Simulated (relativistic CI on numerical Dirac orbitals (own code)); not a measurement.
**Mc¹⁰⁴⁺: computed level list**

Method of calculation: Dirac-Coulomb-Breit CI, KLI orbitals optimised for each configuration, a model potential for QED, unscaled Slater integrals (own radial code, finite nucleus).

CI space (outside the closed core [Ne]): 3s, 3p, 3d, 4s, 4p, 4d, 4f, 5s, 5p, 5d, 5f, 5g, 6s, 6p, 6d. Levels of other configurations are missing.

The lowest level is 3s 2S_1/2, with 100 % of that term; Hund's rules for 3s give 2S with J = 1/2, in agreement.

```csv
No.,Configuration,Term,J,E (eV),%,Next component (%),Landé g
1,3s,2S,1/2,0.0,100,,1.944
2,3p,2P°,1/2,302.6,100,,0.607
3,3p,2P°,3/2,3897.6,100,,1.296
4,3d,2D,3/2,4219.1,100,,0.762
5,3d,2D,5/2,4851.9,100,,1.165
6,4s,2S,1/2,10311.8,100,,1.971
7,4p,2P°,1/2,10432.2,100,,0.635
8,4p,2P°,3/2,11892.0,100,,1.313
9,4d,2D,3/2,12013.2,100,,0.778
10,4d,2D,5/2,12287.1,100,,1.181
11,4f,2F°,5/2,12340.1,100,,0.837
12,4f,2F°,7/2,12460.6,100,,1.124
13,5s,2S,1/2,14779.0,100,,1.983
14,5p,2P°,1/2,14837.7,100,,0.647
15,5p,2P°,3/2,15563.8,100,,1.320
16,5d,2D,3/2,15622.7,100,,0.786
17,5d,2D,5/2,15763.7,100,,1.188
18,5f,2F°,5/2,15790.5,100,,0.844
19,5f,2F°,7/2,15852.7,100,,1.131
20,5g,2G,7/2,15856.0,100,,0.877
21,5g,2G,9/2,15892.3,100,,1.099
22,6s,2S,1/2,17097.0,100,,1.989
23,6p,2P°,1/2,17129.8,100,,0.653
24,6p,2P°,3/2,17540.9,100,,1.325
25,6d,2D,3/2,17574.0,100,,0.790
26,6d,2D,5/2,17655.6,100,,1.192
```

Energies count from the lowest computed level; ° marks odd parity.

The mean weight of the leading LS term, summed over parents, in these 26 levels is 100 %, and that of the leading jj configuration (from the same eigenvectors) 100 %.

At this charge energies of transitions that change n are usually good to better than 1 %, and those within a shell (Δn = 0) to a few per cent.

The run behind this took 0.71 s on one thread (processor not recorded).
